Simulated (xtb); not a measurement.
xtb input (GFN2-xTB):

```bash
xtb mol.xyz --gfn 2 --sp --chrg 0 --uhf 1
```
mol.xyz:
```
14

C      2.14659869     0.21519083     0.97926990
C      0.90239964     0.61882214     0.19424405
C     -0.05203140    -0.55684944    -0.04045634
C     -1.25650228    -0.16885430    -0.85553161
C     -2.49992596    -0.21937369    -0.46588767
H      2.80994526     1.06720388     1.13780977
H      1.87941645    -0.18602130     1.95970553
H      2.71319721    -0.55507597     0.45045458
H      0.36542525     1.40924018     0.72566272
H      1.19589469     1.04278263    -0.77127991
H     -0.37761605    -0.96927244     0.91670360
H      0.48851609    -1.35324076    -0.56466928
H     -1.04046280     0.20599099    -1.86300438
H     -3.47754820     0.00477947    -0.86121263
```

End of the output:

```
     #   Z sym  total        # sym  WBO       # sym  WBO       # sym  WBO
 ---------------------------------------------------------------------------
     1   6 C    3.996 --     2 C    1.018     7 H    0.988     8 H    0.988
                             6 H    0.987
     2   6 C    3.997 --     1 C    1.018     3 C    0.994     9 H    0.979
                            10 H    0.978
     3   6 C    3.995 --     4 C    0.997     2 C    0.994    11 H    0.976
                            12 H    0.964
     4   6 C    3.987 --     5 C    2.079     3 C    0.997    13 H    0.888
     5   6 C    3.226 --     4 C    2.079    14 H    0.973
     6   1 H    0.998 --     1 C    0.987
     7   1 H    0.999 --     1 C    0.988
     8   1 H    0.999 --     1 C    0.988
     9   1 H    0.999 --     2 C    0.979
    10   1 H    0.999 --     2 C    0.978
    11   1 H    0.998 --     3 C    0.976
    12   1 H    0.998 --     3 C    0.964
    13   1 H    0.989 --     4 C    0.888
    14   1 H    0.997 --     5 C    0.973
 ---------------------------------------------------------------------------

Topologies differ in total number of bonds
Writing topology from bond orders to xtbtopo.mol

molecular dipole:
                 x           y           z       tot (Debye)
 q only:        0.266       0.019      -0.048
   full:        0.290       0.077      -0.210       0.930
molecular quadrupole (traceless):
                xx          xy          yy          xz          yz          zz
 q only:       -0.703      -0.393       0.040       0.491      -0.230       0.663
  q+dip:        0.176      -1.135      -1.367       0.599      -0.622       1.192
   full:       -0.672      -0.966      -0.595       1.109      -0.420       1.267

           -------------------------------------------------
          | TOTAL ENERGY              -15.159351645914 Eh   |
Note: The following floating-point exceptions are signalling: IEEE_UNDERFLOW_FLAG IEEE_DENORMAL
normal termination of xtb
          | GRADIENT NORM               0.022775042955 Eh/α |
          | HOMO-LUMO GAP               3.414647866898 eV   |
           -------------------------------------------------

------------------------------------------------------------------------
------------------------------------------------------------------------
 total:
 SCF:
```
